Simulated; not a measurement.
Values are calculated unless marked as measured or tabulated.
Fr LXXIX, 9 electrons, occupied as [He] 2s2 2p5. Code: a radial shooting solver on a logarithmic mesh with Libxc functionals. Model: scalar-relativistic Kohn-Sham, BLYP, spin-polarised, spherical densities, finite nucleus; open shells are filled with parallel spins first (spin-orbit coupling, left out, can overturn this in heavy ions); Fermi nuclear charge, rms radius 5.6951 fm.

Normalised radial functions P(r) = r R(r), r in bohr:

| r | 2p down |
|---|---|
| 0.0008425 | 0.0250 |
| 0.001115 | 0.0393 |
| 0.001475 | 0.0619 |
| 0.001952 | 0.0972 |
| 0.002582 | 0.1523 |
| 0.003417 | 0.2376 |
| 0.004521 | 0.3682 |
| 0.005981 | 0.5645 |
| 0.007978 | 0.8618 |
| 0.01056 | 1.2708 |
| 0.01397 | 1.8154 |
| 0.01848 | 2.4832 |
| 0.02445 | 3.2033 |
| 0.03235 | 3.8206 |
| 0.0428 | 4.1056 |
| 0.05664 | 3.8427 |
| 0.07494 | 2.9965 |
| 0.09915 | 1.8355 |
| 0.1322 | 0.7937 |
| 0.175 | 0.2283 |

2p down: eigenvalue -23369 eV, 0 radial nodes, <r> = 0.0559 bohr, 90 % of the charge inside 0.0909 bohr.

Run time: the run behind this took 0.08 s on one thread (processor not recorded).
